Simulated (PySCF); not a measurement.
Compound: C₆H₇NSi₂.
Cartesian coordinates in Å at the GFN2-xTB level; atoms count from 1:
```
atom  x, y, z in Å
C1     4.918   -0.532    0.715
C2     3.742   -0.491    0.454
C3     2.417   -0.446    0.160
C4     1.234   -0.409   -0.111
Si5   -0.582   -0.327   -0.464
C6    -1.189   -2.027   -0.038
C7    -1.596   -3.119    0.258
Si8   -1.609    1.303    0.811
N9    -2.395    2.337   -0.327
H10    5.942   -0.569    0.940
H11   -0.687   -0.207   -1.933
H12   -1.948   -4.079    0.511
H13   -0.653    1.999    1.696
H14   -2.703    0.821    1.659
H15   -1.869    2.719   -1.096
H16   -3.030    3.038    0.020
```

Computed, not measured: TDDFT B3LYP/def2-SVPD, vertical, gas phase, core orbitals frozen in the response in PySCF.

Ground-to-excited transition dipoles (e·a0, same axes as the geometry; the sign carries no meaning), for the states with f of 0.002 or more among the lowest 8:

```csv
state,E (hartree),μx,μy,μz
S4,0.1865,0.136,0.001,0.006
S5,0.1972,-0.500,0.227,-0.065
S6,0.2055,-0.345,-0.027,-0.197
S7,0.2089,0.267,-0.031,-0.124
S8,0.2109,0.782,-0.014,0.053
```

Question: Work out the oscillator strengths.

Answer: f = (2/3) ΔE |μ|² with ΔE in hartree (27.2114 eV).

```tsv
state	|μ|² (au)	|μ| (D)	f
S4	0.018	0.35	0.002
S5	0.306	1.41	0.040
S6	0.158	1.01	0.022
S7	0.087	0.75	0.012
S8	0.615	1.99	0.086
```

Question: What angle do the transition dipoles of S5 and S6 make?

Answer: |cos θ| = |μa·μb| / (|μa| |μb|) = 0.81, so θ ≈ 36° (taken between 0 and 90°, since the signs are arbitrary).

Question: How is the summed strength of these states shared among x, y and z?

Answer: (2/3) Σ ΔE μα² gives 0.147 for x, 0.007 for y and 0.008 for z, 0.163 in all.

Question: What peak molar absorption coefficient would the strongest computed level give as a lone Gaussian band 0.3 eV wide at half height?

Answer: ε(max) = 2.175×10⁸ f / FWHM, with the width in cm⁻¹. S8: 2.175×10⁸ × 0.0865 / 2420 ≈ 7800 L mol⁻¹ cm⁻¹.

One conformer stands for the species.

The TDDFT B3LYP/def2-SVPD run behind this (16 atoms in its input) took 1.7 min of wall time on one thread of Arm Neoverse N1, with a peak memory of 0.92 GiB. The host was shared, so the time is rough.
